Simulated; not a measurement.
Species: La2+. Configuration: [Xe] 5d1 (the NIST ground configuration). All-electron calculation, Dirac Kohn-Sham, PBE, spin-unpolarised, spherical densities, point nucleus; open shells fill j = l - 1/2 first. Program: a radial shooting solver on a logarithmic mesh with Libxc functionals.

Unscreened Slater integrals over Kohn-Sham orbitals (eV). Large and small components are both included. Empty in this configuration: 5d5/2.

\begin{tabular}{lr}
integral & value \\ \hline
F0(5d3/2,5d3/2) & 9.5621 \\
F2(5d3/2,5d3/2) & 5.0096 \\
F0(5d3/2,5p3/2) & 10.985 \\
F2(5d3/2,5p3/2) & 5.3591 \\
G1(5d3/2,5p3/2) & 6.2964 \\
G3(5d3/2,5p3/2) & 3.8993 \\
F0(5d3/2,5p1/2) & 11.117 \\
G1(5d3/2,5p1/2) & 5.9921 \\
F0(5d3/2,5s1/2) & 11.428 \\
G2(5d3/2,5s1/2) & 3.9233 \\
F0(5d3/2,5d5/2) & 9.4961 \\
F2(5d3/2,5d5/2) & 4.9745 \\
G2(5d3/2,5d5/2) & 4.9731 \\
G4(5d3/2,5d5/2) & 3.2968 \\
F0(5p3/2,5p3/2) & 13.505 \\
F2(5p3/2,5p3/2) & 7.3050 \\
F0(5p3/2,5p1/2) & 13.785 \\
G2(5p3/2,5p1/2) & 7.4114 \\
F0(5p3/2,5s1/2) & 14.464 \\
G1(5p3/2,5s1/2) & 9.6036 \\
F0(5p3/2,5d5/2) & 10.878 \\
F2(5p3/2,5d5/2) & 5.2651 \\
G1(5p3/2,5d5/2) & 6.1210 \\
G3(5p3/2,5d5/2) & 3.7927 \\
F0(5p1/2,5p1/2) & 14.090 \\
F0(5p1/2,5s1/2) & 14.831 \\
G1(5p1/2,5s1/2) & 10.144 \\
F0(5p1/2,5d5/2) & 11.005 \\
G3(5p1/2,5d5/2) & 3.6050 \\
F0(5s1/2,5s1/2) & 15.734 \\
F0(5s1/2,5d5/2) & 11.304 \\
G2(5s1/2,5d5/2) & 3.7670 \\
F0(5d5/2,5d5/2) & 9.4316 \\
F2(5d5/2,5d5/2) & 4.9419 \\
F4(5d5/2,5d5/2) & 3.2760 \\
\end{tabular}

Run time: the calculation behind this took 0.19 s (wall time) on one thread (processor not recorded).
